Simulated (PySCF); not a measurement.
**What settings do to a single point of [Bi(SH)4]−**

The sound run of [Bi(SH)4]− (singlet) uses PySCF 2.14.0, RKS PBE0, Bi def2-SVP with ECP60, S def2-SVP, H def2-SVP; non-relativistic Hamiltonian with scalar-relativistic core potentials where named; density fitting; no spin-orbit coupling, grid (50, 194), threshold 1e-8 Eh and 55 cycles, at the relaxed geometry:

```xyz
9

Bi   -0.6404    0.0170   -0.0886
S    -0.1453   -1.0742    2.3464
H     0.8709   -0.2028    2.5255
S     0.8571   -1.0576   -2.1710
H     0.1647   -2.2172   -2.0968
S     1.3621    1.6134    0.1711
H     2.1928    0.7090   -0.3986
S    -2.2009    2.2830   -0.0840
H    -1.1354    3.1046   -0.2041
```

There Bi1 has a Mulliken charge of 0.65 e and the dipole about the centre of mass is 1.70 D. Each run below changes one thing and starts from free metal ions and neutral atoms unless it says otherwise; with 55 cycles, smearing, a level shift and second-order steps follow where DIIS fails, and their cycles count. Energy shifts count from the sound run.

```csv
change,outcome,cycles,energy shift (eV),largest force component (eV/Å),charge on Bi1 (e),dipole about the centre of mass (D)
start from a density of up to 30 smeared cycles (not counted),converged,7,0.0000,0.01,0.65,1.70
"grid (40, 110)",converged,10,-0.0006,0.04,0.65,1.70
```

**Question.** One further run converged with energy shift (eV) 131.43, largest force component (eV/Å) 419.20, charge on Bi1 (e) 0.71, dipole about the centre of mass (D) 6.26. Which change was it?
A. S8 put 1.1 Å from Bi1, limit 90 cycles
B. cycle limit 3
C. threshold 0.001

**Answer.** A.

**Question.** And the other changes listed?

**Answer.** 
```tsv
change	outcome	cycles	energy shift (eV)	largest force component (eV/Å)	charge on Bi1 (e)	dipole about the centre of mass (D)
threshold 0.001	converged	6	0.0003	0.03	0.65	1.70
cycle limit 3	not converged	3	–	–	–	–
```

Unsound on purpose, so not properties of the compound: S8 put 1.1 Å from Bi1, limit 90 cycles.

Forces carry noise of the integration grid, about 0.01 to 0.03 eV/Å.

No frequency check is given that shows the relaxed geometry to be a minimum.

Run times: 7 timed runs behind this (inputs of 9 atoms; 1 unconverged or failed) lasted 2.5 s to 6.2 min of wall time each (median 11 s), on 2 threads of Intel Xeon Platinum 8259CL (Skylake/Cascade Lake). The hosts were shared with other jobs.
